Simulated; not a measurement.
Isolated molecules relaxed with PBE0-D4/def2-TZVP; ΔE leaves out vibrations. CCSD(T)/CBS is the MP2 limit (def2-TZVPP, def2-QZVPP) plus CCSD(T) − MP2 in def2-TZVPP, frozen cores. This one scheme is used for every species. Functionals use def2-TZVPP. B3LYP here is the variant with VWN-RPA as its local correlation; programs differ in this. HSE06 is defined as in plane-wave codes. For Mg outer-core shells are correlated without core-valence functions, which leaves a few kJ/mol of doubt a bond. One conformer a species, not always the lowest.

Reaction (ligand exchange at a Mg–O bond): `C[O][Mg][SH]` + NH₃ → `[NH2][Mg][SH]` + CH₃OH

| level | ΔE (kcal/mol) | difference from CCSD(T)/CBS |
| --- | --- | --- |
| PBE-D4 | 13.8 | -1.2 |
| revPBE-D4 | 13.8 | -1.2 |
| r2SCAN-D4 | 14.9 | -0.1 |
| PBE0-D4 | 14.1 | -0.9 |
| B3LYP-D4 | 15.0 | 0.0 |
| HSE06-D4 | 14.0 | -1.0 |
| BHLYP-D4 | 15.4 | 0.4 |
| ωB97X-V | 14.5 | -0.5 |
| ωB97M-V | 14.2 | -0.8 |
| r2SCANh | 14.9 | -0.1 |
| r2SCAN0 | 14.9 | -0.1 |
| HF/def2-TZVPP | 15.5 | 0.5 |
| SCS-MP2/def2-TZVPP | 14.7 | -0.3 |
| CCSD(T)/def2-TZVPP | 14.2 | -0.8 |
| SCS-MP2/def2-QZVPP | 15.3 | 0.3 |
| CCSD/CBS(def2) | 15.3 | 0.3 |
| CCSD(T)/CBS | 15.0 | 0 |

Largest T1 diagnostic among the species: 0.011.

At CCSD(T), def2-SVP lies +2.9 kcal/mol from the extrapolated value and def2-TZVPP −0.8 kcal/mol. Leaving LDA and LC-ωPBE aside and taking each functional with its dispersion term where it has one, the values spread over 1.6 kcal/mol, from PBE-D4 to BHLYP-D4.

CCSD(T)/CBS has its own doubt, a few kJ/mol and more with outer-core shells, so smaller differences from it don't rank the levels.

Wall-clock times of runs on species here (4 to 8 atoms): LC-wPBE/def2-TZVPP single point, 0.75 s; PBE0-D4/def2-TZVPP single point (4 runs), 0.46 to 1.5 s each; B3LYP-D4/def2-TZVPP single point (4 runs), 0.83 to 2.3 s each; B97M-V/def2-TZVPP single point (4 runs), 1.2 to 4.5 s each; PBE0-D4/def2-TZVP relaxation (4 runs), 2.4 to 14 s each; CCSD(T)/def2-QZVPP single point (2 runs), 10 to 87 s each. They ran on 2 threads of AMD EPYC 7R13 (where recorded). Some hosts were shared, and the program was a development build.
